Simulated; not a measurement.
(OMe)2Ti(OSiH2)2O (C2H10O5Si2Ti). Charge 0, multiplicity 1. Geometry PBE-D4/def2-SVP; atoms count from 1.

```xyz
20

Ti    0.124   -0.218    0.301
O     1.584    0.788    0.380
C     2.484    1.816    0.101
O     0.132   -1.444    1.604
C     0.814   -1.979    2.699
O    -1.374    0.823    0.375
Si   -2.616    1.128   -0.709
O    -2.334    0.254   -2.114
Si   -1.157   -0.850   -2.580
O    -0.036   -0.996   -1.344
H     3.327    1.803    0.827
H     1.989    2.811    0.165
H     2.910    1.705   -0.922
H     1.052   -3.053    2.525
H     0.188   -1.915    3.618
H     1.770   -1.440    2.894
H    -2.643    2.589   -1.050
H    -3.922    0.686   -0.117
H    -1.810   -2.176   -2.836
H    -0.484   -0.331   -3.817
```

Question: Estimate the Mulliken populations from the PBE0/def2-TZVP orbitals of the program.

Answer: 
| atom | charge (e) | d electrons |
| --- | --- | --- |
| Ti1 | 1.58 | 2.01 |
| O2 | -0.56 | – |
| C3 | -0.21 | – |
| O4 | -0.56 | – |
| C5 | -0.21 | – |
| O6 | -0.62 | – |
| Si7 | 0.50 | – |
| O8 | -0.42 | – |
| Si9 | 0.50 | – |
| O10 | -0.62 | – |
| H11 | 0.13 | – |
| H12 | 0.13 | – |
| H13 | 0.13 | – |
| H14 | 0.13 | – |
| H15 | 0.13 | – |
| H16 | 0.12 | – |
| H17 | -0.04 | – |
| H18 | -0.04 | – |
| H19 | -0.04 | – |
| H20 | -0.04 | – |
Mulliken values and Mayer orders depend strongly on the basis.

Question: And the Mayer bond orders between bonded heavy atoms (over 0.3)?

Answer: Ti1–O2 0.97 (1.77 Å); Ti1–O4 0.95 (1.79 Å); Ti1–O6 0.89 (1.83 Å); Ti1–O10 0.88 (1.83 Å); O2–C3 0.97 (1.39 Å); O4–C5 0.98 (1.40 Å); O6–Si7 1.15 (1.68 Å); Si7–O8 1.14 (1.68 Å); O8–Si9 1.14 (1.68 Å); Si9–O10 1.15 (1.68 Å).
